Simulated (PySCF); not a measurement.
## Heavy-atom effects in SMILES [SiH3][Te]P(F)F, F$_{2}$H$_{3}$PSiTe

Numbering as in the mapped SMILES `[F:1][P:2]([F:3])[Te:4][SiH3:5]` (H(Xn): hydrogen on atom n).

Level of theory for the GIAO shieldings: PBE/pcSseg-1 (x2c-TZVPall-2c with s functions decontracted on Te), isolated molecule, finite nuclei, structure from PBE0-D3(BJ)/def2-SVP (PySCF 2.14 with density-fitted X2C routines).

Equivalent atoms are averaged.

Isotropic shieldings, scalar-relativistic X2C:
```csv
atoms,σ (ppm)
Te4,2841
F1/F3,214.8
H(Si5),26.39
```

(1) Give the shieldings of the two-component calculation and the changes.

(2) How much does spin–orbit coupling lower the total energy, and what happens to the HOMO–LUMO gap?

Results:

(1) 
```json
{"atoms": "Te4", "place against the nearest atom past Zn": "itself", "spin change": "+1076", "σ, full (ppm)": "3917"}
{"atoms": "F1/F3", "place against the nearest atom past Zn": "2 bonds away", "spin change": "+9.2", "σ, full (ppm)": "224.0"}
{"atoms": "H(Si5)", "place against the nearest atom past Zn": "2 bonds away", "spin change": "+0.30", "σ, full (ppm)": "26.68"}
```

Spin change: spin–orbit X2C less spin-free X2C; at a heavy nucleus it also holds the spin-dependent field terms, which shield all compounds of the element alike (a few ppm at F already). At H(Si5) (2 bonds away): shielded by 0.30 ppm, so its chemical shift falls against a spin-free estimate.

(2) With screened-nuclear spin–orbit coupling the energy falls by 29.4 eV, nearly all of it in the cores of the heavy atoms; the gap goes from 3.62 to 3.58 eV.

Cost: of two timed runs behind this (inputs of 8 atoms), the shorter needed 21 s of wall time and the longer 78 s, on one thread of Arm Neoverse V1. The hosts were shared with other jobs, which can slow a run.
